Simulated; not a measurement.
Ne IV, 7 electrons, occupied as [He] 2s2 2p3.

Calculated with a radial shooting solver on a logarithmic mesh with Libxc functionals: Dirac Kohn-Sham, PBE, spin-unpolarised, spherical densities, finite nucleus; open shells fill j = l - 1/2 first; Fermi nuclear charge, rms radius 3.0055 fm.

Energy parts (eV):
part                     energy
total                 -3377.616
kinetic                3380.535
electron-nucleus      -7657.001
Hartree                1180.105
exchange-correlation   -281.255

Orbitals (lengths in bohr, moments of r in powers of bohr; r(90%) holds 90 % of the orbital's charge):
orbital  occ.  eigenvalue (eV)  r(90%)     <r>  small-component weight
1s1/2       2        -914.4597   0.282  0.1577                1.23e-03
2s1/2       2        -103.3245    1.25  0.7954                1.76e-04
2p1/2       2         -80.6282    1.25  0.7537                1.61e-04
2p3/2       1         -80.4736    1.26  0.7551                1.61e-04
3s1/2       0         -28.1061    3.43   2.334                4.14e-05

The highest occupied level is 2p3/2 at -80.474 eV. The electron density at the nucleus is 657.3 e/bohr^3. The density falls to 0.001 e/bohr^3 at r = 2.18 bohr. Summed over all electrons, <r^2> = 3.697 bohr^2, which gives a Langevin (diamagnetic) susceptibility term of -2.93 x 10^-6 cm^3/mol.

Run on one thread of a shared host, so times are rough (Arm Neoverse V2): 0.04 s of CPU time, 0.04 s wall, 13 iterations on 2189 mesh points.
